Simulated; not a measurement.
C₂H₇ClGe (`[CH3][GeH2][CH2]Cl`), relaxed with RKS PBE-D4/def2-SVP from a rough embedded geometry. The force threshold is 0.03 eV/Å; the program also tests the step.

Charge 0, multiplicity 1.

Start:

```xyz
11

C    -0.496    1.477    0.267
Ge    0.405    0.109   -0.671
C     0.310   -1.512    0.385
Cl   -1.356   -2.125    0.494
H    -0.494    2.447   -0.308
H    -0.100    1.675    1.251
H    -1.604    1.204    0.375
H     1.877    0.489   -0.886
H    -0.235   -0.111   -2.100
H     0.925   -2.317   -0.168
H     0.769   -1.336    1.361
```

| step | energy (eV) | largest force (eV/Å) | largest move (Å) |
| --- | --- | --- | --- |
| 1 | -71199.4860 | 2.279 | 0.000 |
| 2 | -71199.6710 | 0.659 | 0.087 |
| 3 | -71199.6961 | 0.147 | 0.049 |
| 4 | -71199.6994 | 0.058 | 0.031 |
| 5 | -71199.7000 | 0.044 | 0.024 |
| 6 | -71199.7004 | 0.025 | 0.034 |

End:

```xyz
11

C    -0.564    1.516    0.256
Ge    0.454    0.138   -0.699
C     0.340   -1.554    0.333
Cl   -1.394   -1.998    0.586
H    -0.639    2.443   -0.346
H    -0.075    1.755    1.221
H    -1.583    1.131    0.458
H     1.956    0.528   -0.828
H    -0.132   -0.119   -2.114
H     0.830   -2.394   -0.197
H     0.808   -1.446    1.331
```

It took 9 s on 4 threads of an Arm Neoverse V1 on a shared host, with 0.17 GiB of host memory at the peak.
